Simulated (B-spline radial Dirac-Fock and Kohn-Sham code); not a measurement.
## Photoelectron lines of Db⁴⁺ at Al Kα (taken as 1486.9 eV)

System: the Db⁴⁺ ion, [Rn] 5f14 6d1 (predicted ground configuration).

Input file task.json (cfg lists n, l and occupation; rrms is the nuclear radius in fm):

```json
{"items": [{
  "Z": 105,
  "q": 4,
  "cfg": [[1, 0, 2], [2, 0, 2], [2, 1, 6], [3, 0, 2], [3, 1, 6], [3, 2, 10], [4, 0, 2], [4, 1, 6], [4, 2, 10], [4, 3, 14], [5, 0, 2], [5, 1, 6], [5, 2, 10], [5, 3, 14], [6, 0, 2], [6, 1, 6], [6, 2, 1]],
  "A": 268,
  "rrms": 5.9599,
  "do": ["binding", "quiet", "photo", "scan"],
  "hv": [21.22, 60, 106.0, 138.0, 146.0, 388.0, 400, 600, 1486.9, 1900.0, 2984.4, 4070.0, 6000, 7340.0, 8047.8, 87800.0]
}]}
```

Launch: `python xray_run.py task.json out`

Model: Dirac-Hartree-Slater photoionisation with all multipoles and Dirac-Fock thresholds. Program: a radial atomic solver. The asymmetry parameter β is from the dipole term alone. Kinetic energies are from the vacuum level. Open shells are spread statistically over j, without multiplet splitting.

The last column is dσ/dΩ = σ/(4π) · [1 − (β/2) P₂(cos θ)] at θ = 0° from the beam of unpolarised light.

```
subshell  electrons  binding (eV)  kinetic (eV)  σ (kb)      β  dσ/dΩ (kb/sr)
   4d3/2          4        1338.1         148.8     174  -0.26           15.7
   4d5/2          6        1251.9         235.0     289   0.13           21.5
   4f5/2          6         798.9         688.0     583   0.64           31.6
   4f7/2          8         775.0         711.9     749   0.69           38.9
      5s          2         621.5         865.4    11.8   0.89          0.520
   5p1/2          2         526.0         960.9    8.04   0.59          0.451
   5p3/2          4         393.1        1093.8    45.6   0.88           2.03
   5d3/2          4         252.7        1234.2    49.9   0.70           2.58
   5d5/2          6         233.0        1253.9    76.1   1.15           2.59
   5f5/2          6         71.79        1415.1    64.7   1.01           2.56
   5f7/2          8         68.54        1418.4    81.4   1.04           3.12
      6s          2         135.0        1351.9    2.97   1.07          0.110
   6p1/2          2         102.0        1384.9    1.88   0.90         0.0824
   6p3/2          4         77.22        1409.7    8.10   1.03          0.314
   6d3/2        0.4         43.58        1443.3   0.568   0.82         0.0267
   6d5/2        0.6         42.20        1444.7   0.846   1.23         0.0258
```

Branching ratios of the spin-orbit partners (statistical value in brackets): 4d 1.65 (1.50), 4f 1.28 (1.33), 5p 5.67 (2.00), 5d 1.53 (1.50), 5f 1.26 (1.33), 6p 4.31 (2.00), 6d 1.49 (1.50).

Values without a named source are computed, but for edge energies of neutral atoms, which are taken from tables.
